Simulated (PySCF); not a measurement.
CH6FNO2Si, SMILES CN[Si](O)(O)F. Atoms are numbered in the order given.

```xyz
12

C      2.3360     0.0671    -0.4903
N      1.0717    -0.6291    -0.4950
Si    -0.4016    -0.0207     0.0793
O     -0.5378     1.5880    -0.2535
O     -1.5695    -0.9922    -0.5577
F     -0.5988    -0.0502     1.6876
H      3.0242    -0.2816     0.3009
H      2.1610     1.1396    -0.3190
H      2.8604    -0.0269    -1.4570
H      1.1222    -1.6194    -0.7033
H     -0.4370     1.8219    -1.1805
H     -2.3795    -1.0572    -0.0435
```
Charge 0, spin multiplicity 1.

Coordinates come from a PBE0-D3(BJ)/def2-SVP optimisation. This is a generated structure with no PubChem entry under its InChIKey; it may be hypothetical. The values are those of a single conformer.

Level of theory: B3LYP/def2-TZVP in PySCF.

Atomic charges (e):

| atom | meta-Löwdin | Löwdin |
|---|---|---|
| C1 | -0.21 | -0.35 |
| N2 | [?] | -0.08 |
| Si3 | [?] | -0.24 |
| O4 | [?] | -0.10 |
| O5 | [?] | -0.10 |
| F6 | -0.52 | 0.00 |
| H7 | [?] | 0.11 |
| H8 | [?] | 0.12 |
| H9 | [?] | 0.11 |
| H10 | 0.24 | 0.18 |
| H11 | 0.36 | 0.18 |
| H12 | 0.36 | 0.18 |

Q: Complete the blanks. (Estimate from the structure and the level; the computed values follow.)

A: 
- N2, meta-Löwdin: -0.60
- Si3, meta-Löwdin: 1.57
- O4, meta-Löwdin: -0.76
- O5, meta-Löwdin: -0.76
- H7, meta-Löwdin: 0.10
- H8, meta-Löwdin: 0.12
- H9, meta-Löwdin: 0.10

Computed Mayer and Wiberg (Löwdin basis) orders of the bonds:
```
bond    Mayer  Wiberg
------  -----  ------
C1–N2    0.95    1.42
N2–Si3   1.20    1.43
Si3–O4   1.19    1.64
Si3–O5   1.20    1.65
Si3–F6   1.08    1.65
C1–H7    0.97    0.93
C1–H8    0.97    0.91
C1–H9    0.97    0.93
N2–H10   0.91    0.88
O4–H11   0.88    1.02
O5–H12   0.88    1.02
```
